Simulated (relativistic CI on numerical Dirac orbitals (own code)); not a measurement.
Radial Dirac CI calculation of Rg¹⁰⁶⁺.

Command:

```sh
python run_levels.py task.json out
```

Input:

```
atom Rg  Z=111  charge=106  electrons=5
nucleus A=282  rms_radius_fm=6.0522
hamiltonian dirac-coulomb  breit=on  qed=off  c_scale=1
orbitals kli  potential=per-configuration
slater_scale 1
correlation none
mixing on
grid step=0.0125 r_max=2
scf mixing=0.4 start=bare max_iterations=150 tolerance=2e-08 node_fill=0.05
configurations
  [He] 2s2 2p
  [He] 2s 2p2
  [He] 2p3
  [He] 2s2 3s
  [He] 2s2 3p
end
```

Output:

```
SCF 1: [He] 2s2 2p
 iter      energy (Ha)   residual   last orbital (Ha)
    1    -20892.994803   2.85e+00  -1609.06090
    2    -20895.282074   1.71e+00  -1569.83815
    3    -20896.601464   1.58e-02  -1511.84976
    4    -20896.600422   1.19e-03  -1512.01500
    5    -20896.600320   1.37e-05  -1512.02723
    6    -20896.600322   1.66e-08  -1512.02748
SCF 2: [He] 2s 2p2
 iter      energy (Ha)   residual   last orbital (Ha)
    1    -20607.008456   2.90e+00  -1609.06090
    2    -20609.485312   1.74e+00  -1569.04596
    3    -20610.907657   1.59e-02  -1509.98499
    4    -20610.906713   1.25e-03  -1510.15192
    5    -20610.906613   9.93e-06  -1510.16309
    6    -20610.906614   5.49e-08  -1510.16334
    7    -20610.906614   3.39e-09  -1510.16334
SCF 3: [He] 2p3
 iter      energy (Ha)   residual   last orbital (Ha)
    1    -20317.336542   2.96e+00  -1609.06090
    2    -20320.067882   1.77e+00  -1568.25910
    3    -20321.603934   1.78e-02  -1508.09929
    4    -20321.603627   9.86e-04  -1508.29883
    5    -20321.603592   1.28e-05  -1508.30677
    6    -20321.603592   5.93e-08  -1508.30707
    7    -20321.603592   3.74e-09  -1508.30707
SCF 4: [He] 2s2 3s
 iter      energy (Ha)   residual   last orbital (Ha)
    1    -20048.682633   2.32e+00   -854.35430
    2    -20050.367100   1.39e+00   -833.06606
    3    -20051.346694   1.13e-02   -801.67577
    4    -20051.346140   1.10e-03   -801.69488
    5    -20051.346073   3.30e-06   -801.69522
    6    -20051.346073   1.30e-07   -801.69520
    7    -20051.346073   3.10e-09   -801.69520
SCF 5: [He] 2s2 3p
 iter      energy (Ha)   residual   last orbital (Ha)
    1    -19963.324243   2.40e+00   -725.61816
    2    -19965.142748   1.44e+00   -705.89177
    3    -19966.138690   1.33e-02   -676.85949
    4    -19966.139016   9.26e-04   -676.85424
    5    -19966.139034   5.21e-06   -676.85191
    6    -19966.139034   2.78e-08   -676.85186
    7    -19966.139034   1.49e-08   -676.85186
orbital energies (Ha): 1s -7492.0787  2s -1934.3982  2p1/2 -1921.6397  2p3/2 -1512.0275
configuration averages (Ha): Dirac-Coulomb, Breit, QED
  2s2 2p                      -20896.600322   32.959560    0.000000
  2s 2p2                      -20610.906614   32.892842    0.000000
  2p3                         -20321.603592   33.456077    0.000000
  2s2 3s                      -20051.346073   30.505191    0.000000
  2s2 3p                      -19966.139034   30.605208    0.000000
levels: no., configuration, term, J, E (cm-1), weight
   1 2s2 2p                 2P*  1/2              0.0  1.00
   2 2s 2p2                 4P   1/2        4788476.7  0.46
   3 2s2 2p                 2P*  3/2       87907462.8  0.99
   4 2s 2p2                 4P   3/2       91153167.1  0.89
   5 2s 2p2                 2D   5/2       91433884.3  0.66
   6 2s 2p2                 2D   3/2       92662309.3  0.60
   7 2s 2p2                 2P   1/2       92710094.9  0.67
   8 2p3                    2P*  3/2       97437636.2  0.49
   9 2s 2p2                 4P   5/2      179333123.8  0.66
  10 2s 2p2                 2S   1/2      180982632.0  0.67
  11 2s 2p2                 2P   3/2      181009489.2  0.56
  12 2p3                    4S*  3/2      184503224.1  0.56
  13 2p3                    2D*  5/2      184595887.6  1.00
  14 2p3                    2P*  1/2      185547082.1  1.00
lowest total energy -21130.981745 Ha
end: converged
```

Against the reference input this run has: QED terms off, start potential bare. The reference run ends at -21084.712657 Ha with Breit and QED terms.
